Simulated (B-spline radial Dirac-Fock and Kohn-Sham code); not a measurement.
**Scattering functions of Ag³²⁺**

System: silver as Ag³²⁺ in the configuration [Ne] 3s2 3p3.

Calculated with a B-spline atomic structure program, using Dirac-Fock densities. f₀ is the Fourier transform of the spherical electron density, S the Waller-Hartree incoherent function, and s = sin θ/λ. The electron scattering factor follows from the Mott-Bethe formula f_e = 0.023934 Å⁻¹·(Z − f₀)/s².

```
s (Å⁻¹)      f₀       S  f_e (Å)
      0  15.000   0.000        –
   0.05  14.986   0.017  306.485
   0.06  14.981   0.024  212.876
   0.08  14.965   0.043  119.799
    0.1  14.946   0.067   76.718
   0.12  14.922   0.097   53.316
   0.16  14.862   0.171   30.046
    0.2  14.786   0.266   19.275
   0.26  14.642   0.443   11.457
   0.32  14.463   0.658    7.605
   0.41  14.137   1.045    4.679
   0.52  13.657   1.597    2.951
   0.67  12.891   2.436    1.819
   0.85  11.873   3.473    1.164
   1.08  10.547   4.706    0.748
   1.37   9.031   5.995    0.484
   1.75   7.489   7.282    0.309
   2.22   6.198   8.516    0.198
   2.82   5.040   9.812    0.126
   3.59   3.799  11.133    0.080
   4.56   2.583  12.278    0.051
    5.8   1.709  13.131    0.032
   7.38   1.259  13.745    0.020
```

f₀ starts at the number of electrons, 15, and has fallen to half at s ≈ 1.75 Å⁻¹. The sum of ⟨r²⟩ over the electrons is 0.7356 bohr². For an ion f_e diverges as s goes to zero, because of the net charge.
